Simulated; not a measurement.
Reactions of `C[SiH2]CCF`.

Calculated with an electronic-structure code (gas phase, PBE0-D4/def2-TZVP geometries, no zero-point term in ΔE). CCSD(T)/CBS is the MP2 limit (def2-TZVPP, def2-QZVPP) plus CCSD(T) − MP2 in def2-TZVPP, frozen cores. This one scheme is used for every species. DFT in def2-TZVPP. B3LYP here is the variant with VWN-RPA as its local correlation; programs differ in this. Triplets are unrestricted, without spin–orbit coupling. Elements past krypton have def2 core potentials. For Ge, In, Se, Zr outer-core shells are correlated without core-valence functions, which leaves a few kJ/mol of doubt a bond. Scalar relativity is left out up to krypton. One conformer a species, not always the lowest.

```csv
reaction,CCSD/CBS(def2) (kcal/mol),B3LYP-D4 (kcal/mol),ωB97M-V (kcal/mol)
`C[SiH2]CCF` + `[OH][In]([SH])[O][SiH3]` → `C[O][In]([SH])[O][SiH3]` + `FCC[SiH3]`,25.9,24.1,26.0
`C[SiH2]CCF` → `C[SiH2]C(C)F`,3.5,2.9,3.3
`C[SiH2]CCF` + `[NH2][Zr]([OH])([OH])[F]` → `C[O][Zr]([NH2])([OH])[F]` + `FCC[SiH3]`,22.0,20.0,22.2
`C[SiH2]CCF` → `C[SiH2]CF` + `[CH2]` (triplet),108.0,108.2,111.2
`C[SiH2]CCF` + `[OH][GeH3]` → `C[SiH2][GeH2][OH]` + `CCF`,-4.9,-5.7,-3.9
`C[SiH2]CCF` + H₂ → `CC[SiH2]C` + H–F,-24.2,-20.8,-21.1
`C[SiH2]CCF` + NH₃ → `N[SiH2]CCF` + CH₄,-12.8,-13.0,-12.5
`C[SiH2]CCF` + HCl → `FCCCl` + `C[SiH3]`,13.8,13.2,14.1
`C[SiH2]CCF` + `[SiH3][SeH]` → `C[SiH2][Se][SiH3]` + `CCF`,-19.3,-19.0,-18.3
`C[SiH2]CCF` → `CC[SiH](C)F`,-53.8,-51.6,-52.0
```

(1) Give the CCSD(T)/CBS values in the same order. (Estimate.)

Largest T1 diagnostic: 0.016, for `[NH2][Zr]([OH])([OH])[F]`.

Results:

(1) The program gave: 26.1, 3.3, 22.0, 110.7, -4.9, -23.7, -12.5, 13.9, -19.5, -53.5 kcal/mol.

Wall-clock times of runs on species here (2 to 14 atoms): PBE0-D4/def2-TZVPP single point (24 runs), 0.05 to 12 s each on 2 to 4 threads, plus one NVIDIA H100 GPU for 2 of the runs; PBE0-D4/def2-TZVP vibrational analysis (21 runs), 0.15 s to 5.6 min each on 2 to 4 threads, plus one NVIDIA H100 GPU for one of the runs. They ran on various AMD EPYC, Arm Neoverse and Intel Xeon processors (where recorded). Some hosts and some GPUs were shared, so the times are rough. The program was a development build.
